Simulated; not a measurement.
Species: Lr33+. Configuration: [Xe] 4f14 5d2 (the NIST ground configuration).

Calculated with a radial shooting solver on a logarithmic mesh with Libxc functionals: scalar-relativistic Kohn-Sham, r2SCAN, spin-polarised, spherical densities, finite nucleus; open shells are filled with parallel spins first (spin-orbit coupling, left out, can overturn this in heavy ions); meta-GGA in the generalised Kohn-Sham scheme; Fermi nuclear charge, rms radius 5.95 fm (estimated from 0.836 A^(1/3) + 0.57 fm).

Energy parts (eV):
part                       energy
total                 -1007149.50
kinetic                1255268.91
electron-nucleus      -2540352.66
Hartree                 292609.15
exchange-correlation    -14674.91

Orbitals (lengths in bohr, moments of r in powers of bohr; r(max) is where P^2 peaks):
| orbital | occ. | eigenvalue (eV) | <r^4> | r(max) | <r^2> |
|---|---|---|---|---|---|
| 1s up | 1 | -154937.7 | 1.045e-07 | 0.006490 | 0.0001869 |
| 1s down | 1 | -154937.7 | 1.045e-07 | 0.006490 | 0.0001869 |
| 2s up | 1 | -31185.51 | 0.00001344 | 0.04014 | 0.002746 |
| 2s down | 1 | -31184.31 | 0.00001344 | 0.04014 | 0.002746 |
| 2p up | 3 | -24911.57 | 0.00001404 | 0.03565 | 0.002640 |
| 2p down | 3 | -24910.51 | 0.00001404 | 0.03565 | 0.002640 |
| 3s up | 1 | -8912.077 | 0.0004706 | 0.1146 | 0.01763 |
| 3s down | 1 | -8911.804 | 0.0004705 | 0.1146 | 0.01762 |
| 3p up | 3 | -7207.408 | 0.0006218 | 0.1204 | 0.01993 |
| 3p down | 3 | -7207.067 | 0.0006217 | 0.1204 | 0.01993 |
| 3d up | 5 | -5982.460 | 0.0004894 | 0.09914 | 0.01680 |
| 3d down | 5 | -5981.667 | 0.0004894 | 0.09916 | 0.01680 |
| 4s up | 1 | -3132.850 | 0.008804 | 0.2534 | 0.07873 |
| 4s down | 1 | -3131.916 | 0.008808 | 0.2534 | 0.07876 |
| 4p up | 3 | -2572.653 | 0.01291 | 0.2760 | 0.09464 |
| 4p down | 3 | -2571.929 | 0.01290 | 0.2761 | 0.09463 |
| 4d up | 5 | -2100.377 | 0.01541 | 0.2778 | 0.1012 |
| 4d down | 5 | -2099.389 | 0.01538 | 0.2779 | 0.1011 |
| 4f up | 7 | -1637.435 | 0.01422 | 0.2356 | 0.09227 |
| 4f down | 7 | -1636.326 | 0.01416 | 0.2357 | 0.09214 |
| 5s up | 1 | -1422.017 | 0.1133 | 0.5014 | 0.2891 |
| 5s down | 1 | -1417.590 | 0.1127 | 0.5007 | 0.2882 |
| 5p up | 3 | -1220.803 | 0.1675 | 0.5539 | 0.3510 |
| 5p down | 3 | -1215.415 | 0.1667 | 0.5531 | 0.3501 |
| 5d up | 2 | -1032.612 | 0.2290 | 0.5937 | 0.4073 |
| 5d down | 0 | -1026.604 | 0.2277 | 0.5925 | 0.4059 |
| 5f up | 0 | -847.1122 | 0.3036 | 0.6213 | 0.4612 |
| 5f down | 0 | -840.6453 | 0.3010 | 0.6191 | 0.4587 |
| 6s up | 0 | -805.9641 | 0.8661 | 0.8771 | 0.8085 |
| 6s down | 0 | -799.4053 | 0.8695 | 0.8742 | 0.8090 |
| 6p up | 0 | -713.4902 | 1.253 | 0.9663 | 0.9727 |
| 6p down | 0 | -706.5904 | 1.271 | 0.9674 | 0.9785 |

The highest occupied level is 5d up at -1032.6 eV. The electron density at the nucleus is 1.781e+07 e/bohr^3 (large components only). Spin moment in Bohr magnetons: 2. The density falls to 0.001 e/bohr^3 at r = 1.35 bohr. For comparison, the ionisation energy in NIST's Atomic Spectra Database is 1061 eV (theoretical). In exact Kohn-Sham theory the highest level is minus the ionisation energy, but local and semilocal functionals leave it too shallow, through self-interaction and a potential that decays too fast; potentials with the right tail come closer.

Time and hardware: the calculation behind this took 0.27 s of wall time on one thread (processor not recorded).
